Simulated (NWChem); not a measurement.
System: CH3BO; SMILES of its parts B.[C-]#[O+]

```xyz
6

B      0.0000     0.0000    -1.3256
H     -0.2601    -1.1571    -1.6500
H     -0.8720     0.8038    -1.6500
H      1.1321     0.3533    -1.6500
O      0.0000     0.0000     1.3351
C      0.0000     0.0000     0.1865
```
Atoms are numbered in this order, from 1.

STO-3G and 3-21G are far too small for this property and stand as cheap habits. Geometry: optimised at PBE-D3(BJ)/def2-SVP.

Task: List the 4 lowest vertical singlet excitations from PBE/3-21G, TDA (NWChem).

Result: 
```
state  energy (eV)  oscillator strength  leading excitation (squared amplitude)
-----  -----------  -------------------  --------------------------------------
S1            5.68                0.000                      HOMO → LUMO (0.35)
S2            6.06                0.013                    HOMO−1 → LUMO (0.25)
S3            6.06                0.013                  HOMO−1 → LUMO+1 (0.25)
S4            7.98                0.063                    HOMO−2 → LUMO (0.61)
```
